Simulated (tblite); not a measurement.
1-chloro-3-ethylbenzene, C8H9Cl.
Z-matrix (Å and degrees, GFN2-xTB geometry), rows numbered from 1:
```
C 
C   1  1.5301
C   2  1.5016  1  110.35
C   3  1.3894  2  120.81  1   -89.13
C   4  1.3833  3  120.67  2   177.85
C   5  1.3840  4  120.48  3    -0.06
C   6  1.3848  5  118.77  4    -0.11
Cl  7  1.7320  6  119.49  5  -179.89
C   7  1.3839  6  121.17  5     0.11
H   1  1.0875  2  110.37  3   -59.87
H   1  1.0876  2  110.36  3    59.80
H   1  1.0874  2  110.42  3   179.97
H   2  1.0914  1  109.23  3   120.87
H   2  1.0916  1  109.27  3  -120.79
H   4  1.0802  3  119.49  2    -2.24
H   5  1.0797  4  120.01  3   179.93
H   6  1.0785  5  120.95  4   179.88
H   9  1.0795  3  120.19  2     2.29
```

Calculated harmonic vibrations of the isolated species, GFN2-xTB (tblite), most abundant isotopes, no scaling. The method is semi-empirical: single wavenumbers can be off by several per cent or more. One conformer, not necessarily the lowest.

Harmonic wavenumbers (cm⁻¹): 36.6, 120.6, 180.3, 189.4, 240.2, 293.2, 376.7, 392.1, 414.5, 500.4, 571.7, 659.1, 669.5, 790.7, 823.5, 851.8, 881.3, 893.8, 925.6, 978.6, 1029.2, 1065.6, 1080.3, 1111.9, 1128.3, 1185.9, 1226.7, 1232.7, 1267.4, 1317.9, 1324.7, 1408.7, 1424.0, 1464.5, 1485.8, 1497.0, 1504.6, 1577.6, 1597.5, 2980.6, 2989.2, 3036.8, 3037.6, 3042.2, 3079.9, 3090.6, 3093.4, 3106.4.

A = 2497, B = 865.8, C = 679.4 MHz; mass 140.039 u (most abundant isotopes); point group C1, symmetry number 1.

Q: What is the zero-point energy?

A: ½Σν̃ = 31588 cm⁻¹ = 90.32 kcal/mol.

Q: Entropy at 298.15 K, 1 bar (ideal gas, RRHO, classical rotation)?

A: Translation 40.75, rotation 29.77, vibration 22.89: S = 93.4 cal/(mol K).

Q: And Cp and H(298.15 K) − H(0)?

A: Cp = 34.52 cal/(mol K), of which vibrations give 26.57 (their classical limit is 48 R = 95.4); H(298.15 K) − H(0) = 6.09 kcal/mol without the zero-point energy, 3.72 from vibrations.

Q: Blend soft modes into free rotors: weight 1/[1 + (100 cm⁻¹/ν̃)⁴] for the oscillator and the rest for a rotor with moment μB/(μ + B), μ = h/(8π²ν), B = 10⁻⁴⁴ kg m². What vibrational entropy results?

A: 21.21 cal/(mol K) in place of 22.89, which changes −T·S at 298.15 K by +0.50 kcal/mol.

Q: How do the functions run with temperature in this model?

A: 
| T (K) | S (cal/(mol K)) | Cp (cal/(mol K)) | H − H(0) (kcal/mol) | G − H(0) (kcal/mol) | ln q(vib) |
| --- | --- | --- | --- | --- | --- |
| 50 | 58.7 | 11.2 | 0.47 | -2.47 | 0.47 |
| 100 | 67.9 | 15.9 | 1.15 | -5.65 | 1.29 |
| 373.15 | 102.0 | 41.9 | 8.96 | -29.08 | 6.84 |
| 500 | 115.8 | 53.0 | 15.01 | -42.90 | 9.63 |
| 750 | 140.4 | 68.2 | 30.31 | -75.02 | 15.16 |
| 1000 | 161.5 | 77.9 | 48.66 | -112.82 | 20.45 |

q(vib) and H(0) count from the zero-point level.

Q: Which modes carry the vibrational entropy at 298.15 K?

A: 36.6 cm⁻¹: 5.44; 120.6 cm⁻¹: 3.09; 180.3 cm⁻¹: 2.33; 189.4 cm⁻¹: 2.23; 240.2 cm⁻¹: 1.80; 293.2 cm⁻¹: 1.46 cal/(mol K); the other 42 give 6.55 together.

Q: What must be added to the electronic energy to get the Gibbs energy at 298.15 K and 1 bar?

A: ZPE + [H(298.15 K) − H(0)] − T·S = 90.32 + 6.09 − 27.85 = 68.56 kcal/mol.

Hindered rotation and anharmonicity are outside this model. Other conformers, if any are populated, would add a mixing term that is left out. The structure is chiral; the term R ln 2 for an equal mix with its mirror image is left out.
